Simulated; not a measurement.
Consider the redistribution: `[OH][Al]([OH])[Cl]` + `Cl[SiH2][CH2][GaH2]` → `[OH][Al]([Cl])[SiH2]Cl` + `O[CH2][GaH2]`.

Calculated with an electronic-structure code (gas phase, PBE0-D4/def2-TZVP geometries, no zero-point term in ΔE). CCSD(T)/CBS adds triple-zeta CCSD(T) − MP2 to the extrapolated MP2 energy (def2 sets, frozen cores). This one scheme is used for every species. DFT in def2-TZVPP. For Ga outer-core shells are correlated without core-valence functions, which leaves a few kJ/mol of doubt a bond. Scalar relativity is left out up to krypton. One conformer a species, not always the lowest. Close contacts that the SMILES don't draw, and that count in the energies: Ga···Cl 2.78 Å in `Cl[SiH2][CH2][GaH2]`.

`[OH][Al]([OH])[Cl]`:

Cartesian coordinates in Å:
```
O 1.126 -0.722 -0.946
Al 0.015 0.078 0.027
O -1.403 -0.724 0.439
Cl 0.386 2.020 0.709
H 1.951 -0.324 -1.218
H -2.076 -0.328 0.989
```

`Cl[SiH2][CH2][GaH2]`:

Z-matrix (Å, degrees):
```
Si
C 1 1.835
Ga 1 2.987 2 41.1
Cl 1 2.120 2 104.1 3 5.7
H 1 1.482 2 116.5 3 120.2
H 1 1.482 2 115.2 3 -108.2
H 2 1.091 1 111.7 3 -118.1
H 2 1.091 1 111.4 3 118.7
H 3 1.566 1 117.5 2 101.1
H 3 1.567 1 112.3 2 -107.4
```

`[OH][Al]([Cl])[SiH2]Cl`:

Z-matrix (Å, degrees):
```
Si
Cl 1 2.066
Al 1 2.440 2 109.2
H 1 1.486 2 107.6 3 -122.0
H 1 1.486 2 107.6 3 122.0
Cl 3 2.095 1 121.8 2 -0.3
O 3 1.686 1 117.7 2 179.7
H 7 0.956 3 125.2 1 180.0
```

`O[CH2][GaH2]`:

Cartesian coordinates in Å:
```
O -0.762 1.055 -0.665
C -0.008 -0.161 -0.688
Ga 0.411 -0.349 1.252
H -1.034 1.279 -1.558
H 0.891 -0.062 -1.308
H -0.604 -0.994 -1.077
H 1.699 0.330 1.844
H -0.593 -1.099 2.200
```

**Question.** Is it downhill or uphill in electronic energy at CCSD(T)/CBS, and by how much? (Best estimate.)

**Answer.** The program gave: Uphill: ΔE = +282.3 kJ/mol.

**Question.** What do these levels give: PBE-D4, r2SCAN, PBE0, MP2/def2-TZVPP, HF/CBS(def2), CCSD/CBS(def2)? (An estimate is asked.)

**Answer.** The calculation gave: PBE-D4 254.6, r2SCAN 280.8, PBE0 259.4, MP2/def2-TZVPP 299.6, HF/CBS(def2) 265.9, CCSD/CBS(def2) 280.2 kJ/mol.

Largest T1 diagnostic among the species: 0.012.

From PBE to PBE0 (25 % exact exchange), in def2-TZVPP and without D4, ΔE moves by +9.7 kJ/mol. In def2-TZVPP, CCSD(T) changes the Hartree–Fock value by +15.2 kJ/mol (the triples alone add +2.1 kJ/mol) and MP2 changes it by +34.9 kJ/mol.

Wall times of runs on species here (6 to 10 atoms): PBE-D4/def2-TZVPP single point (4 runs), 1.6 to 2.7 s each on 2 to 4 threads; PBE0-D4/def2-TZVPP single point (4 runs), 1.9 to 4 s each on 2 to 4 threads; PBE0-D4/def2-TZVP relaxation (4 runs), 16 to 95 s each on 2 to 4 threads; CCSD(T)/def2-TZVPP single point (4 runs), 4.6 s to 2.4 min each on 2 to 4 threads, plus one NVIDIA H100 GPU for one of the runs; PBE0-D4/def2-TZVP vibrational analysis (3 runs), 64 to 95 s each on 2 to 4 threads. They ran on Arm Neoverse V2 or Intel Xeon Platinum 8488C (where recorded). Some hosts and some GPUs were shared, and the program was a development build.
